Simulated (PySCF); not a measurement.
# Two-component Hartree-Fock for U⁵⁵⁺ (uranium, charge +55)

Start: [Kr] 4d1; 4d3/2 filled at m_j = +3/2. Calculated with PySCF 2.14 in an even-tempered Gaussian basis (16 s from 8.9 bohr⁻², ratio 2.8; 14 p from 12 bohr⁻², ratio 2.8; 9 d from 12 bohr⁻², ratio 2.8; 3 f from 41 bohr⁻², ratio 3): generalised Hartree-Fock with the X2C-1e Hamiltonian and a Gaussian nucleus; one run each with spin-orbit coupling (SO) switched off, then screened by Boettger's factors.

```tsv
spinor shell	electrons	ε, spin-free (eV)	ε, screened SO (eV)	weight of nominal j (screened SO)	rms radius, screened SO (bohr)
1s1/2	2	-119392.6	-119311.2	1.000	0.0153
2s1/2	2	-24976.2	-24948.8	1.000	0.0618
2p1/2	2	-21324.9	-24151.4	1.000	0.0518
2p3/2	4	-21324.9	-20314.8	1.000	0.0613
3s1/2	2	-8543.6	-8533.5	1.000	0.156
3p1/2	2	-7504.8	-8180.8	1.000	0.148
3p3/2	4	-7504.8	-7253.7	1.000	0.166
3d3/2	4	-6606.5	-6716.6	1.000	0.143
3d5/2	6	-6606.5	-6524.9	1.000	0.148
4s1/2	2	-3980.2	-3976.5	1.000	0.327
4p1/2	2	-3604.3	-3827.2	1.000	0.319
4p3/2	4	-3604.3	-3520.1	1.000	0.343
4d3/2	1	-3266.9	-3303.0	1.000	0.329
```

```json
{"quantity": "E (hartree)", "spin-free": "-25613.18278", "screened SO": "-25699.29572"}
{"quantity": "M_J", "spin-free": "3/2", "screened SO": "3/2"}
{"quantity": "⟨J²⟩", "spin-free": "4.180", "screened SO": "3.750"}
{"quantity": "⟨L²⟩", "spin-free": "6.001", "screened SO": "6.213"}
{"quantity": "⟨S²⟩", "spin-free": "0.750", "screened SO": "0.962"}
```

Each row is a mean over spinors that exchange with the open shell spreads.

Breit and QED terms are absent; they matter most for the inner s and p1/2 levels.

Densities and radii are taken from the X2C orbitals without a picture-change correction, which distorts them close to the nucleus.

Without spin-orbit coupling the j labels of p, d and f shells carry no meaning; the spin-free column gives the mean over the occupied spinors of each nl shell, and its ⟨J²⟩ belongs to a mixture of degenerate components.
